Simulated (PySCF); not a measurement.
## Excitation energy of Ra by level of theory

Ra [Rn] 7s2 (1S) → Ra [Rn] 7p2 (3P), as a difference of total energies. Calculation: PySCF 2.14, in aug-cc-pVTZ-X2C; the spin-free X2C one-electron Hamiltonian (Gaussian nucleus). Correlated levels: valence: [Rn] frozen. The calculations carry no spin-orbit coupling.

```tsv
method	excitation energy (cm⁻¹)
UHF	31007
MP2 (valence)	33477
SCS-MP2 (valence)	34794
CCSD (valence)	30101
```

Spin-orbit coupling is strong in these open shells (close to jj coupling). The scalar numbers leave it out and a first-order estimate fails, so it can dominate the gap to the real levels.

With two correlated electrons CCSD is exact in that space.

The coupled-cluster amplitudes are large for the upper state (T1 above 0.03 or a double amplitude above 0.15), so a single reference is strained.
